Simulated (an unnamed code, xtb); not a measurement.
## Relative energy of two structures of CH2AlGeO

We compare X, a doublet given by its coordinates, with Y, a doublet given by its coordinates. Both are isolated molecules in the gas phase, relaxed with r2SCAN-D4/def2-SVP.

X (Å):

```yaml
atoms:
  - { symbol: C, position_ang: [0.5628, 0.7005, 2.9774] }
  - { symbol: Al, position_ang: [1.8548, -0.7318, 2.8770] }
  - { symbol: Ge, position_ang: [-0.1284, 0.0553, 1.2069] }
  - { symbol: O, position_ang: [1.1838, -1.2244, 1.3336] }
  - { symbol: H, position_ang: [0.2199, 1.5391, 3.5975] }
  - { symbol: H, position_ang: [3.0666, -1.4163, 3.6307] }
```

Close contacts (Å): C1–Al2 1.93, C1–Ge3 2.01, Al2–Ge3 2.71, Al2–O4 1.75, Ge3–O4 1.84, C1–H5 1.10, Al2–H6 1.58.

Y (Å):

```xyz
6

C     1.1192   -0.5822    3.1230
Al    0.0391   -0.5561    1.4383
Ge    1.6684    1.2826    2.5297
O     0.7745    0.9983    0.9853
H     0.6940   -0.7146    4.1330
H     1.9777   -1.2799    3.0367
```

Close contacts (Å): C1–Al2 2.00, C1–Ge3 2.03, Al2–Ge3 2.69, Al2–O4 1.78, Ge3–O4 1.81, C1–H5 1.10, C1–H6 1.11.

Problem. Which of the two would you expect CCSD(T)/def2-SVP electronic energies to favour?

Solution. Structure Y; the calculation gives E(Y) − E(X) = −17.8 kcal/mol.

The same difference at several levels:

```
                       level            geometry  E(Y) − E(X) (kcal/mol)  departure from the last row (kcal/mol)  job, with rough time for the two
                    GFN2-xTB            GFN2-xTB                     −10.1                                    +7.7                      optimisation
                   HF/STO-3G            GFN2-xTB                      −5.1                                   +12.8                 single point, 1 s
r2SCAN-D4/def2-SVP//GFN2-xTB            GFN2-xTB                     −17.9                                     0.0               single point, 3.2 s
          r2SCAN-D4/def2-SVP  r2SCAN-D4/def2-SVP                     −17.7                                    +0.1                optimisation, 67 s
                 HF/def2-SVP  r2SCAN-D4/def2-SVP                      −9.5                                    +8.3           part of the CCSD(T) run
                MP2/def2-SVP  r2SCAN-D4/def2-SVP                     −20.3                                    −2.5           part of the CCSD(T) run
            CCSD(T)/def2-SVP  r2SCAN-D4/def2-SVP                     −17.8                                                        single point, 23 s
```

The levels shown agree on the order. The largest departure from CCSD(T)/def2-SVP is that of HF/STO-3G, 12.8 kcal/mol.

With harmonic frequencies from r2SCAN-D4/def2-SVP (ideal gas, rigid rotor, one conformer each, 298.15 K, 1 atm): on the last row, ΔE + ΔZPE = −15.5, ΔH = −15.6, ΔG = −15.7 kcal/mol.

Open shells are spin-unrestricted. The correlated steps freeze 16 core orbitals; the filled d shell of Ge is correlated, in a basis made for valence electrons. Mirror images aren't counted in ΔG. Codes used: unnamed code, xtb 6.7.1; the last row on 2 threads of Intel(R) Xeon(R) 6975P-C (Granite Rapids) on a shared host.
